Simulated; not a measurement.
Coupled-cluster diagnostics for Cu(AsMe3)H (C₃H₁₀AsCu).

Geometry of the singlet (PBE-D4/def2-SVP):

Cartesian coordinates in Å:
```
Cu -0.8251 0.8173 2.4574
As -0.1282 0.1218 0.3716
C -1.0326 0.8944 -1.1925
C 1.7499 0.4523 -0.1027
C -0.2704 -1.7934 -0.0442
H -0.6080 0.4891 -2.1320
H -0.9120 1.9946 -1.1734
H -2.1128 0.6585 -1.1398
H 1.9501 1.5398 -0.0526
H 2.4034 -0.0591 0.6299
H 1.9697 0.0794 -1.1223
H 0.3265 -2.3682 0.6897
H -1.3288 -2.1058 0.0421
H 0.0972 -2.0015 -1.0682
H -1.2789 1.2808 3.8371
```

Correlated methods freeze 21 core orbitals; core or outer-core shells of As are correlated, in sets that lack core-valence functions. In CCSD on the charge 1 doublet the largest single amplitude is 0.39, so its Hartree–Fock determinant may place the open shell otherwise than the density functionals do.

Question: Estimate the CCSD(T) correlation energy, the shares of MP2 and (T), T1 and the reference's ⟨S²⟩ for: charge 0, singlet, own geometry in def2-SVP; charge 1, doublet, vertical in def2-SVP; and the rough time on 4 threads of Intel Xeon on a shared host.

Answer: 
```tsv
state	basis	correlation (eV)	MP2 share (%)	(T) share (%)	T1	⟨S²⟩ (pure)	wall time	remarks
charge 0, singlet, own geometry	def2-SVP	-29.309	95.3	3.6	0.017	0.00 (0.00)	26 s	–
charge 1, doublet, vertical	def2-SVP	-27.506	90.1	3.1	0.068	0.76 (0.75)	1.9 min	large T1 (0.068)
```
Customary marks for T1 are 0.02 (closed shells), 0.045 (open shells) and about 0.05 (3d metals). T1 exceeds 0.02 in 1 of 2 rows and 0.045 in 1; the higher it lies, the less the single-reference result can be trusted.
